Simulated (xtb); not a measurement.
C$_{7}$H$_{7}$, charge +1, singlet, at a GFN2-xTB geometry (a state made from the parent by changing its charge); xtb with GFN2-xTB.

This input is right and runs as meant.

xtb was given this input:
```
$ xtb mol.xyz --gfn 2 --chrg 1 --uhf 0 --json

# file mol.xyz
14

C      2.34129826    -0.21655659     0.05068225
C      0.98372128    -0.09098855     0.02129468
C      0.36545783     1.20304643    -0.09717360
C     -0.99884820     1.31494941    -0.12549295
C     -1.79670657     0.16618500    -0.03889343
C     -1.22744224    -1.10903038     0.07730028
C      0.13419233    -1.24926119     0.10798957
H      2.99070435     0.64507954    -0.01356934
H      2.81836484    -1.18238495     0.13931866
H      0.99765768     2.07642624    -0.16266020
H     -1.46705020     2.28376604    -0.21426102
H     -2.87317149     0.26575180    -0.06219574
H     -1.86869580    -1.97522876     0.14205189
H      0.59215442    -2.22347469     0.19707497
```

It converges to -18.03858 Eh.

Edit:
```diff
-C      2.34129826    -0.21655659     0.05068225
-C      0.98372128    -0.09098855     0.02129468
-C      0.36545783     1.20304643    -0.09717360
-C     -0.99884820     1.31494941    -0.12549295
-C     -1.79670657     0.16618500    -0.03889343
-C     -1.22744224    -1.10903038     0.07730028
-C      0.13419233    -1.24926119     0.10798957
-H      2.99070435     0.64507954    -0.01356934
-H      2.81836484    -1.18238495     0.13931866
-H      0.99765768     2.07642624    -0.16266020
-H     -1.46705020     2.28376604    -0.21426102
-H     -2.87317149     0.26575180    -0.06219574
-H     -1.86869580    -1.97522876     0.14205189
-H      0.59215442    -2.22347469     0.19707497
+C     4.42441249   -0.40923265    0.09577557
+C     1.85896380   -0.17194344    0.04024111
+C     0.69061521    2.27342827   -0.18363149
+C    -1.88754954    2.48489425   -0.23714731
+C    -3.39528334    0.31404414   -0.07349793
+C    -2.31952967   -2.09576368    0.14607636
+C     0.25358675   -2.36076151    0.20407071
+H     5.65161214    1.21902366   -0.02564234
+H     5.32593767   -2.23438373    0.26327411
+H     1.88529978    3.92387691   -0.30738323
+H    -2.77232309    4.31569235   -0.40489465
+H    -5.42950723    0.50219812   -0.11753291
+H    -3.53132327   -3.73264139    0.26843917
+H     1.11900968   -4.20175821    0.37241772
```

Problem. What happens when this is run?

Solution. Coordinates in bohr were typed where the program reads ångström. The run ends without an error, but with the wrong result: -15.64749 Eh against -18.03858 Eh for the correct input (2.39 Eh). Signs: gap 0.05 eV in place of 1.82 eV; gradient norm 0.154 Eh/bohr in place of 0.000 Eh/bohr.

Edit:
```diff
-$ xtb mol.xyz --gfn 2 --chrg 1 --uhf 0 --json
+$ xtb mol.xyz --gfn 2 --chrg 1 --uhf 0 --iterations 3 --json
```

Problem. Predict the outcome of the edited job.

Solution. --iterations 3 is too few SCF cycles. The run doesn't converge: `-1- scf: Self consistent charge iterator did not converge`.

Edit:
```diff
-$ xtb mol.xyz --gfn 2 --chrg 1 --uhf 0 --json
+$ xtb mol.xyz --gfn 2 --chrg 1 --uhf 1 --json
```

Problem. What does the program do after this edit?

Solution. --uhf was given the multiplicity, not the number of unpaired electrons. The program accepts it and gives the same energy as the correct input, -18.03858 Eh, so here the slip does no harm.

Edit:
```diff
-$ xtb mol.xyz --gfn 2 --chrg 1 --uhf 0 --json
+$ xtb mol.xyz --gfn 3 --chrg 1 --uhf 0 --json
```

Problem. Predict the outcome of the edited job.

Solution. --gfn 3 names no method. The program accepts it and gives the same energy as the correct input, -18.03858 Eh, so here the slip does no harm.
